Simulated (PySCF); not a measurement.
**Electric field gradients of RuCp(CO)2(CN) (SMILES N#[C][Ru+]1234(<-[C-]#[O+])(<-[C-]#[O+])<-[cH]5[cH]->1[cH]->2[cH-]->3[cH]->45)**

Cartesian coordinates in Å; atom numbers follow the order of the lines, from 1:
```xyz
17

Ru    0.103    0.038   -0.606
C     0.600   -0.892    1.376
C    -0.816   -0.857    1.250
C    -1.230    0.498    1.146
C    -0.054    1.320    1.232
C     1.069    0.467    1.374
H     1.211   -1.786    1.485
H    -1.468   -1.727    1.182
H    -2.256    0.848    1.048
H    -0.032    2.409    1.207
H     2.105    0.786    1.475
C     1.653   -0.277   -1.599
O     2.617   -0.472   -2.180
C    -0.503    1.272   -1.871
O    -0.884    2.046   -2.621
C    -0.796   -1.403   -1.647
N    -1.346   -2.270   -2.194
```

Calculated values (PySCF integrals, density fitting): field gradients with picture change, PBE0/pcSseg-1 (x2c-TZVPall-2c with s functions decontracted on Ru), spin–orbit X2C-1e with SNSO screening, isolated molecule, finite nuclei, PBE0-D3(BJ)/def2-SVP geometry.

Quadrupole moments (barn): 17O -0.02558, 14N 0.02044.

Question: Give Vzz, the asymmetry η and eQq/h.

Answer: 
```json
{"nucleus": "17O", "atoms": "O13/O15", "Vzz (au)": "0.198", "η": "0.62", "eQq/h (MHz)": "-1.19"}
{"nucleus": "14N", "atoms": "N17", "Vzz (au)": "-0.890", "η": "0.06", "eQq/h (MHz)": "-4.27"}
```

Question: What do the heavy atoms' gradients become without picture change?

Answer: 
```tsv
atoms	with picture change	without
Ru1	1.342	1.317
```

Vzz in au. Without picture change the untransformed operator acts on decoupled orbitals, whose amplitude near the nucleus is too large, though p and d parts of opposite sign can make the total fall.

Time and hardware: the PySCF run behind this (17 atoms in its input) needed 12 min (wall time) on one thread of Arm Neoverse V1, with a peak memory of 2.3 GiB. The host was shared, so the time is rough.
